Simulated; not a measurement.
## Molecular dynamics of C$_{2}$H$_{7}$AlFN

The input (input.yaml):

```yaml
crystal:
  periodic: [false, false, false]
  atoms:
    - { symbol: C, position_ang: [-1.115659, 0.654842, 0.409605] }
    - { symbol: C, position_ang: [0.221004, 0.091743, 0.249251] }
    - { symbol: "N", position_ang: [1.057088, 0.02385, 1.273845] }
    - { symbol: F, position_ang: [-0.766179, 0.304346, -2.285223] }
    - { symbol: Al, position_ang: [0.517339, -0.666057, -1.69348] }
    - { symbol: H, position_ang: [-1.058051, 1.321564, 1.34703] }
    - { symbol: H, position_ang: [-1.82717, -0.054858, 0.578395] }
    - { symbol: H, position_ang: [-1.344549, 1.271116, -0.566138] }
    - { symbol: H, position_ang: [1.953858, -0.362541, 0.95569] }
    - { symbol: H, position_ang: [0.882517, 0.388118, 2.226609] }
    - { symbol: H, position_ang: [0.034693, -2.172532, -1.514919] }
    - { symbol: H, position_ang: [1.950313, -0.291174, -2.293439] }
basis:
  gaussian: { orbitals: "6-31G" }
hamiltonian:
  xc: pbe
  dispersion: d4
md:
  timestep: 0.5
  n_steps: 130
  ensemble: nve
  temperature: 500.0
  initial_velocities: maxwell_boltzmann
  seed: 298052
```

Command:

```bash
$ dft run input.yaml --threads 1 --pin off --max-ram 2048MiB --backend cpu --events-out ev --progress --plain --runs-dir out
```

It goes on from the last frame of an earlier run, with new velocities.

Output, in part (step lines, the closing report, with atoms numbered from 0):

```
md step     0: t =     0.00 fs  T =   500.0 K  F+E_penalty+E_count = -12978.97729708 eV  E_kin = 0.646300 eV  conserved = -12978.33099708 eV  (25 SCF iters)
[... lines left out ...]
Total energy: -12979.10410273 eV, -476.9732782225 hartree
Atom 0 at    -1.219641     0.592253     0.782776 Å, force     0.978946     3.016538     1.878218 eV/Å
Atom 1 at     0.097471     0.043478     0.327391 Å, force    -0.751278    -0.075214    -0.401376 eV/Å
Atom 2 at     1.152815     0.124753     1.116390 Å, force    -0.298534     0.943463     1.159954 eV/Å
Atom 3 at    -0.606850     0.362393    -2.637878 Å, force     0.717017    -0.590557     0.634162 eV/Å
Atom 4 at     0.448672    -0.706528    -1.633320 Å, force    -0.124925    -0.147027     0.087124 eV/Å
Atom 5 at    -1.013718     1.182882     1.776985 Å, force    -0.544594    -0.664844    -1.132763 eV/Å
Atom 6 at    -2.027128    -0.078449     1.034191 Å, force    -0.245520    -1.017699    -0.247244 eV/Å
Atom 7 at    -1.662675     1.374749     0.086776 Å, force     0.626045    -0.947753     0.142591 eV/Å
Atom 8 at     1.996880    -0.235011     0.730538 Å, force     1.343517    -0.499958    -0.714154 eV/Å
Atom 9 at     1.336304     0.608747     2.055988 Å, force    -1.155790    -0.658569    -1.104604 eV/Å
Atom 10 at     0.040869    -2.334313    -1.545589 Å, force    -0.044724     0.507995    -0.123925 eV/Å
Atom 11 at     2.136938    -0.510877    -1.558981 Å, force    -0.500160     0.133625    -0.177982 eV/Å
Dipole moment:     0.162898     0.432013     1.594109 e Å
```

The steps, from the saved trajectory:

```
time (fs)  T (K)  potential energy less start (eV)  conserved less start (meV/atom)
        0    500                             0.000                             0.00
        2    581                            -0.106                            -0.07
        4    580                            -0.104                            -0.02
        6    542                            -0.055                            -0.02
        8    519                            -0.026                            -0.08
       10    440                             0.078                             0.03
       12    449                             0.066                            -0.01
       14    542                            -0.055                            -0.09
       16    464                             0.047                            -0.02
       18    466                             0.045                             0.10
       20    609                            -0.144                            -0.25
       22    500                             0.002                             0.21
       24    639                            -0.183                            -0.28
       26    485                             0.021                             0.07
       28    396                             0.135                             0.06
       30    499                             0.001                            -0.08
       32    539                            -0.051                            -0.03
       34    594                            -0.123                            -0.07
       36    641                            -0.182                            -0.03
       38    567                            -0.088                            -0.11
       40    446                             0.072                             0.20
       42    625                            -0.165                            -0.26
       44    453                             0.061                             0.06
       46    406                             0.122                             0.05
       48    546                            -0.062                            -0.17
       50    441                             0.078                             0.17
       52    635                            -0.177                            -0.12
       54    704                            -0.267                            -0.20
       56    462                             0.052                             0.19
       58    511                            -0.016                            -0.09
       60    490                             0.012                            -0.06
       62    434                             0.087                             0.14
       64    588                            -0.115                            -0.16
```

The run went to its last step. The conserved energy stayed within 0.32 meV per atom of its start (net change -0.15 meV per atom), so the integration is sound. A run of 0.065 ps of so small a system gives no equilibrium averages. Limits of this set-up: no polarisation functions.

The same pairs are bonded in the first frame and the last. Pairs count as bonded within 1.25 times the sum of covalent radii (0.12 Å more for H–H).

Last frame:

```xyz
12
Properties=species:S:1:pos:R:3
C -1.220 0.592 0.783
C 0.098 0.043 0.327
N 1.153 0.125 1.116
F -0.607 0.362 -2.638
Al 0.449 -0.707 -1.633
H -1.014 1.183 1.777
H -2.027 -0.078 1.034
H -1.663 1.375 0.087
H 1.997 -0.235 0.731
H 1.336 0.609 2.056
H 0.041 -2.334 -1.546
H 2.137 -0.511 -1.559
```

Run time: 9.5 min on 1 thread of Intel(R) Xeon(R) Platinum 8259CL CPU @ 2.50GHz (Skylake/Cascade Lake), on a shared host, peak memory 0.14 GiB.
